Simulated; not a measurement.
The numbers below are computed, except where a source is named.
Problem. Isoelectronic series with 91 electrons, each ion in its NIST ground configuration. Code: a radial shooting solver on a logarithmic mesh with Libxc functionals. Model: scalar-relativistic Kohn-Sham, LDA (Slater exchange, Perdew-Wang correlation), spin-polarised, spherical densities, finite nucleus; open shells are filled with parallel spins first (spin-orbit coupling, left out, can overturn this in heavy ions); Fermi nuclear charge, rms radius of each element as measured or else 0.836 A^(1/3) + 0.57 fm. Total energies (hartree) and mean radii <r> (bohr) (* marks an orbital that is empty in some or all of the ions):

| ion | configuration | E (hartree) | 5f down* | 5f up | 6p down | 6p up | 6s down |
|---|---|---|---|---|---|---|---|
| Pa | [Rn] 5f2 6d1 7s2 | -27177.0245 | 1.636 | 1.603 | 1.868 | 1.862 | 1.509 |
| Cm5+ | [Rn] 5f5 | -31179.3311 | 1.112 | 1.099 | 1.568 | 1.551 | 1.307 |
| Md10+ | [Rn] 5f5 | -35563.3701 | 0.8663 | 0.8619 | 1.290 | 1.281 | 1.108 |

Estimate the row of Sg15+ ([Rn] 5f5).

Solution. E (hartree) -40359.8372; 5f down* 0.7311; 5f up 0.7288; 6p down 1.107; 6p up 1.101; 6s down 0.9616.

Timing: 4 timed runs behind this took 0.32 to 0.34 s of wall time each, on one thread (processor not recorded).
